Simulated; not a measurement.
A made-up structure of C2H3NSi, singlet:

```
7
angstrom
C 0.9660 1.7989 -0.9767
C 0.6727 0.7524 -0.4412
N 0.4218 -0.3833 0.1318
Si -0.7375 -1.2998 0.7106
H 0.8464 -0.0554 -1.1051
H -2.1871 -0.9849 0.7364
H -0.3572 -2.6000 1.2853
```

It is relaxed with PBE-D4/def2-SVP and then PBE0-D4/def2-TZVP. Atoms count as bonded within 1.22 times the sum of their covalent radii (H–H: 0.88 Å). The end point is not checked to be a true minimum.

Task: Does its bonding change? (A judgement: the text doesn't fix the answer.)

Result: By the calculation: Yes. Formed: C1–H5; broken: C2–H5.

Where it ends: The first stage lowers the energy by 4.79 eV in 20 steps. It ends as C₂H₃NSi (C#CN=[SiH2]):
```xyz
7
angstrom
C 1.1467 1.0721 -1.1874
C 0.7078 0.1618 -0.5194
N 0.2966 -0.8404 0.1929
Si -0.9591 -1.4485 0.9495
H 1.5301 1.8709 -1.7731
H -2.3142 -0.8509 1.0405
H -0.7829 -2.7371 1.6381
```

For scale, one of the runs: PBE0-D4/def2-TZVP relaxation, 148 basis functions, launched by `dft run in.yaml --threads 2 --pin off --events-out ev --progress --plain --max-ram 4352MiB`. The run took about 21 s on 2 CPU threads of an Arm Neoverse V1 (shared host).
